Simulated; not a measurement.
Results of a calculation; reference values are marked as such.
All-electron atom: the niobium ion Nb3+ in [Ar] 3d10 4s2 4p5.5 4d2 5s0.5 (fractional occupations, a model configuration).

Level of theory: Dirac Kohn-Sham, LDA (Slater exchange, Perdew-Wang correlation), spin-unpolarised, spherical densities, point nucleus; open shells fill j = l - 1/2 first (a radial shooting solver on a logarithmic mesh with Libxc functionals).

Energy parts (hartree):
total: -3813.64266
kinetic: 3946.74864
electron-nucleus: -9166.30068
Hartree: 1519.56052
exchange-correlation: -113.65114

Orbitals (lengths in bohr, moments of r in powers of bohr; r(90%) holds 90 % of the orbital's charge):
orbital  occ.  eigenvalue (hartree)  r(90%)  small-component weight
1s1/2       2             -691.2113  0.0647                2.23e-02
2s1/2       2             -97.81509   0.244                4.54e-03
2p1/2       2             -89.93929   0.220                4.55e-03
2p3/2       4             -86.42544   0.226                4.41e-03
3s1/2       2             -17.37788   0.657                1.20e-03
3p1/2       2             -14.41085   0.665                1.15e-03
3p3/2       4             -13.84050   0.681                1.11e-03
3d3/2       4              -8.58064   0.692                9.94e-04
3d5/2       6              -8.47428   0.697                9.83e-04
4s1/2       2              -3.38035    1.66                2.74e-04
4p1/2       2              -2.53788    1.83                2.32e-04
4p3/2     3.5              -2.45404    1.87                2.23e-04
4d3/2       2              -1.21616    2.56                1.33e-04
4d5/2       0              -1.20692    2.58                1.31e-04
5s1/2     0.5              -0.99140    3.90                6.23e-05

The highest occupied level is 5s1/2 at -26.977 eV. The configuration is held as typed, so some empty levels lie below it. Summed over all electrons, <r^2> = 27.88 bohr^2, which gives a Langevin (diamagnetic) susceptibility term of -22.1 x 10^-6 cm^3/mol.

Cost: the calculation behind this took 0.1 s on one thread (processor not recorded).
